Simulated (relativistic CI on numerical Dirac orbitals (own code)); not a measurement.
# Slater and spin-orbit integrals, Pu XLVIII

Method of calculation: Dirac-Coulomb-Breit CI, separate exchange-only KLI orbitals for each configuration, model QED, unscaled Slater integrals (own radial code, finite nucleus).

Slater integrals F^k, G^k are unscaled and averaged over j, outside the closed core [Ar] 3d10; ζ comes from projecting the Hamiltonian with its Breit term on Σ l·s of the shell.

- 4s²4p⁶4d¹⁰4f: ζ(4f) = 39858 cm⁻¹; <r>(4f) = 0.2874, <r^2>(4f) = 0.09365 (bohr units).
- 4s²4p⁶4d⁹4f²: ζ(4d) = 191450, F^2(4f,4f) = 370710, F^4(4f,4f) = 243450, F^6(4f,4f) = 178640, F^2(4d,4f) = 324300, F^4(4d,4f) = 210380, G^1(4d,4f) = 323430, G^3(4d,4f) = 225790, G^5(4d,4f) = 166740, ζ(4f) = 39583 cm⁻¹; <r>(4d) = 0.3108, <r^2>(4d) = 0.1106, <r>(4f) = 0.2878, <r^2>(4f) = 0.0939 (bohr units).
- 4s²4p⁵4d¹⁰4f²: ζ(4p) = 1.6475e+06, F^2(4f,4f) = 370660, F^4(4f,4f) = 243410, F^6(4f,4f) = 178610, F^2(4p,4f) = 329750, G^2(4p,4f) = 257210, G^4(4p,4f) = 189820, ζ(4f) = 39467 cm⁻¹; <r>(4p) = 0.3078, <r^2>(4p) = 0.1077, <r>(4f) = 0.2878, <r^2>(4f) = 0.09393 (bohr units).

Averages of the first 10 configurations, taken without configuration mixing, which lowers the lowest level and can move excited configurations by several eV; other configurations of the list can lie among them:

```json
{"Configuration": "4s²4p⁶4d¹⁰4f", "Parity": "odd", "States": "14", "Average energy above the lowest level (eV)": "10.7"}
{"Configuration": "4s²4p⁶4d⁹4f²", "Parity": "even", "States": "910", "Average energy above the lowest level (eV)": "352.2"}
{"Configuration": "4s²4p⁵4d¹⁰4f²", "Parity": "odd", "States": "546", "Average energy above the lowest level (eV)": "762.9"}
{"Configuration": "4s²4p⁶4d¹⁰5s", "Parity": "even", "States": "2", "Average energy above the lowest level (eV)": "483.4"}
{"Configuration": "4s²4p⁶4d¹⁰5p", "Parity": "odd", "States": "6", "Average energy above the lowest level (eV)": "643.1"}
{"Configuration": "4s²4p⁴4d¹⁰4f³", "Parity": "odd", "States": "5460", "Average energy above the lowest level (eV)": "1516.2"}
{"Configuration": "4s4p⁶4d¹⁰4f²", "Parity": "even", "States": "182", "Average energy above the lowest level (eV)": "1140.5"}
{"Configuration": "4s²4p⁶4d¹⁰5d", "Parity": "even", "States": "10", "Average energy above the lowest level (eV)": "818.5"}
{"Configuration": "4s²4p⁶4d⁹4f5s", "Parity": "odd", "States": "280", "Average energy above the lowest level (eV)": "820.7"}
{"Configuration": "4s²4p⁶4d⁸4f²5s", "Parity": "even", "States": "8190", "Average energy above the lowest level (eV)": "1161.6"}
```

The run behind this took 2.6 s of wall time on one thread (processor not recorded).
